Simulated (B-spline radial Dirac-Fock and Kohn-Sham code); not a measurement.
**Subshell photoionisation cross sections of Db against photon energy**

System: the free dubnium atom, [Rn] 5f14 6d3 7s2 (predicted ground configuration).

Method: the independent-particle Dirac-Slater model, thresholds from Dirac-Fock. Computed with a radial atomic solver. Values are in kb per electron; a dash marks an energy below the computed threshold.

```
hν (eV)   2p1/2     4f5/2     5p3/2     5f5/2     6d5/2
   43.4       –         –         –       150       778
   44.7       –         –         –       157       715
   45.8       –         –         –       164       666
   67.6       –         –         –       586       203
   76.4       –         –         –       846       135
    105       –         –         –      1670      44.4
    207       –         –         –       174      4.53
    666       –         –      32.0      36.0      1.94
    699       –         –      30.3      34.8      1.87
    742       –         –      28.3      33.1      1.78
   1070       –       196      18.1      20.3      1.22
   1770       –      63.2      8.80      7.27     0.598
   3650       –      7.63      2.66      1.03     0.154
   3710       –      7.24      2.58     0.984     0.148
   8050       –     0.493     0.594    0.0763    0.0235
  12600       –    0.0888     0.229    0.0144   0.00681
  14900       –    0.0455     0.157   0.00751   0.00415
  19500       –    0.0152    0.0840   0.00256   0.00181
  20900       –    0.0114    0.0711   0.00193   0.00146
  35600    2.27   0.00118    0.0186  0.000206  0.000250
  63200   0.550  9.57e-05   0.00392  1.71e-05  3.30e-05
 107000   0.137  9.50e-06  0.000865  1.71e-06  4.84e-06
 145000  0.0608  2.55e-06  0.000354  4.64e-07  1.60e-06
```

At 145000 eV the multipoles beyond E1 give 34.1 % of 2p1/2, 80.1 % of 4f5/2, 40.9 % of 5p3/2, 80.0 % of 5f5/2, 64.1 % of 6d5/2.

Run: 9.3 s of CPU time on 1 thread of Intel(R) Xeon(R) Platinum 8375C CPU @ 2.90GHz (shared host), peak memory 0.50 GiB.
